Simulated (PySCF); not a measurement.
## Where the electron goes

Compound: Zr(C5H4Me)H3, C₆H₁₀Zr (singlet state).
Z-matrix (Å and degrees, PBE0-D3(BJ)/def2-SVP geometry), rows numbered from 1:
```
Zr
C   1  2.4800
C   2  1.4937  1  119.34
C   2  1.4207  1   73.03  3   122.62
C   4  1.4178  1   72.82  2  -115.56
C   5  1.4136  1   73.44  4  -115.14
C   6  1.4182  1   73.55  5  -115.03
H   3  1.0992  2  111.25  1   -60.75
H   3  1.1023  2  110.38  1   179.60
H   3  1.0997  2  111.36  1    60.28
H   4  1.0885  1  119.59  2   122.09
H   5  1.0899  1  117.46  4   122.70
H   6  1.0891  1  118.03  5   122.04
H   7  1.0889  1  119.18  2  -121.76
H   1  1.8655  2   86.26  4   174.39
H   1  1.8659  2   90.93  4    61.24
H   1  1.8678  2  136.00  4   -65.83
```

The calculation used PySCF 2.14.0, density-fitted response routines, TDDFT wB97X-D/def2-SVPD, vertical, gas phase, core orbitals frozen in the response, def2 core potentials past Kr. Spin–orbit coupling is left out.

Kohn–Sham orbitals with the atoms that hold most of them (Löwdin shares over 4%, at most four atoms; ? is withheld):

| orbital | ε (eV) | atoms |
| --- | --- | --- |
| HOMO-3 | -9.62 | Zr1 20%, C4 18%, C7 18%, C6 9% |
| HOMO-2 | -9.54 | Zr1 42%, H15 22%, H17 9%, C5 7% |
| HOMO-1 | -9.51 | Zr1 47%, H17 23%, H16 21% |
| HOMO | -9.29 | C2 20%, C6 17%, C5 16%, Zr1 14% |
| LUMO | 0.08 | ? |
| LUMO+1 | 0.11 | Zr1 67%, H15 6%, H16 6%, C2 5% |
| LUMO+2 | 0.35 | Zr1 82%, H17 4% |

Problem. Which atoms hold the LUMO, and with what shares?

Solution. Zr1 (bonded to 5 C and 3 H) 67%; H17 (bonded to Zr) 7%; C5 (bonded to 2 C, Zr and H) 6%; C6 (bonded to 2 C, Zr and H) 5%. By element: zirconium 67%, carbon 11% or more, hydrogen 7% or more.

Problem. How does S1 compare with the orbital gap of 9.37 eV?

Solution. S1 is at 4.22 eV (f = 0.0001), 5.15 eV below the gap, made of HOMO-1→LUMO (48%), HOMO-2→LUMO+1 (23%), HOMO-2→LUMO (10%). Its leading pair isn't HOMO and LUMO; the energies of that pair differ by 9.59 eV. Without the coupling terms of the response equations the lowest excitation would equal the gap.

Problem. One configuration dominates each of S7 and S8. Which, and how do the shares of the two leading atoms of either orbital change from the occupied to the empty one?

Solution. 
- S7 (4.90 eV, f 0.0045), HOMO→LUMO (72%): C2 20% → at most 5%, C6 17% → 5%, Zr1 14% → 67%, H17 at most 15% → 7%; the Löwdin share of zirconium is 14% in HOMO and 67% in LUMO
- S8 (5.00 eV, f 0.012), HOMO→LUMO+1 (80%): C2 20% → 5%, C6 17% → at most 6%, Zr1 14% → 67%, H15 at most 15% → 6%; the Löwdin share of zirconium is 14% in HOMO and 67% in LUMO+1 (ligand-to-metal charge transfer by this measure)

Timing: the TDDFT wB97X-D/def2-SVPD run behind this (17 atoms in its input) needed 68 s on one thread of Arm Neoverse V1, with a peak memory of 1.2 GiB. The host was shared, so the time is rough.
